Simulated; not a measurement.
`c1csc(-c2cnc(-c3cnc(-c4cnc(-c5cnc(-c6cnc(-c7cnc(-c8cnc(-c9cnc(-c%10cncs%10)s9)s8)s7)s6)s5)s4)s3)s2)n1`. Charge 0, multiplicity 1. Geometry PBE-D4/def2-SVP; atoms count from 1.

Cartesian coordinates in Å:
```
C 14.023 8.161 -4.286
C 14.108 6.997 -5.032
S 12.729 6.001 -4.725
C 12.131 7.234 -3.604
C 10.887 7.086 -2.882
C 10.332 7.996 -1.979
N 9.150 7.642 -1.420
C 8.739 6.462 -1.854
C 7.518 5.827 -1.437
C 6.954 4.600 -1.799
N 5.772 4.285 -1.217
C 5.376 5.242 -0.388
C 4.158 5.190 0.375
C 3.615 6.112 1.277
N 2.436 5.777 1.846
C 2.016 4.592 1.417
C 0.784 3.994 1.865
C -0.119 4.547 2.782
N -1.217 3.813 3.062
C -1.226 2.671 2.389
C -2.279 1.695 2.497
C -3.420 1.796 3.303
N -4.285 0.759 3.250
C -3.869 -0.183 2.417
C -4.593 -1.401 2.165
C -5.813 -1.777 2.737
N -6.313 -2.974 2.351
C -5.521 -3.575 1.476
C -5.790 -4.857 0.887
C -5.054 -5.605 -0.039
N -5.579 -6.796 -0.406
C -6.732 -7.021 0.212
C -7.512 -8.217 0.008
C -7.193 -9.284 -0.839
N -8.076 -10.308 -0.873
C -9.105 -10.091 -0.070
C -10.202 -11.016 0.096
C -10.356 -12.249 -0.541
N -11.481 -12.948 -0.223
C -12.210 -12.293 0.646
S -11.564 -10.743 1.150
S -9.028 -8.551 0.801
S -7.239 -5.735 1.310
S -4.060 -2.653 1.072
S -2.324 0.184 1.627
S 0.182 2.444 1.336
S 3.091 3.813 0.253
S 6.476 6.622 -0.284
S 9.836 5.701 -3.021
N 12.921 8.287 -3.494
H 14.778 8.960 -4.303
H 14.893 6.682 -5.729
H 10.818 8.949 -1.729
H 7.415 3.904 -2.516
H 4.093 7.069 1.533
H 0.050 5.525 3.253
H -3.611 2.666 3.945
H -6.345 -1.144 3.461
H -4.096 -5.274 -0.467
H -6.278 -9.300 -1.448
H -9.622 -12.644 -1.258
H -13.166 -12.648 1.059
```

Single mean-field runs in def2-SVP are fitted with def2-universal-jkfit.

Q: Estimate the Mulliken populations of the heavy atoms from the PBE0/def2-SVP orbitals of the program.

A: 
```csv
atom,charge (e)
C1,0.09
C2,-0.13
S3,0.12
C4,-0.08
C5,-0.11
C6,0.11
N7,-0.17
C8,-0.04
C9,-0.12
C10,0.09
N11,-0.18
C12,-0.04
C13,-0.13
C14,0.09
N15,-0.17
C16,-0.05
C17,-0.13
C18,0.12
N19,-0.16
C20,-0.04
C21,-0.13
C22,0.12
N23,-0.16
C24,-0.04
C25,-0.12
C26,0.12
N27,-0.17
C28,-0.03
C29,-0.13
C30,0.09
N31,-0.17
C32,-0.04
C33,-0.13
C34,0.12
N35,-0.16
C36,-0.03
C37,-0.16
C38,0.12
N39,-0.17
C40,0.01
S41,0.11
S42,0.14
S43,0.20
S44,0.14
S45,0.14
S46,0.14
S47,0.19
S48,0.19
S49,0.13
N50,-0.17
```
Mulliken values and Mayer orders depend strongly on the basis.

Q: And the Mayer bond orders between bonded heavy atoms (over 0.3, the first 40 of 59)?

A: C1–C2 1.55 (1.38 Å); C1–N50 1.33 (1.36 Å); C2–S3 1.16 (1.73 Å); S3–C4 1.12 (1.77 Å); C4–C5 1.12 (1.45 Å); C4–N50 1.69 (1.32 Å); C5–C6 1.48 (1.40 Å); C5–S49 1.13 (1.74 Å); C6–N7 1.36 (1.36 Å); N7–C8 1.66 (1.32 Å); C8–C9 1.16 (1.44 Å); C8–S49 1.10 (1.77 Å); C9–C10 1.46 (1.40 Å); C9–S48 1.13 (1.75 Å); C10–N11 1.39 (1.35 Å); N11–C12 1.63 (1.33 Å); C12–C13 1.16 (1.44 Å); C12–S48 1.11 (1.77 Å); C13–C14 1.45 (1.40 Å); C13–S47 1.13 (1.75 Å); C14–N15 1.40 (1.35 Å); N15–C16 1.63 (1.33 Å); C16–C17 1.14 (1.44 Å); C16–S47 1.12 (1.77 Å); C17–C18 1.45 (1.40 Å); C17–S46 1.13 (1.74 Å); C18–N19 1.38 (1.35 Å); N19–C20 1.64 (1.33 Å); C20–C21 1.15 (1.44 Å); C20–S46 1.10 (1.77 Å); C21–C22 1.45 (1.40 Å); C21–S45 1.12 (1.74 Å); C22–N23 1.38 (1.35 Å); N23–C24 1.64 (1.33 Å); C24–C25 1.15 (1.44 Å); C24–S45 1.10 (1.77 Å); C25–C26 1.46 (1.40 Å); C25–S44 1.12 (1.75 Å); C26–N27 1.37 (1.35 Å); N27–C28 1.64 (1.32 Å).
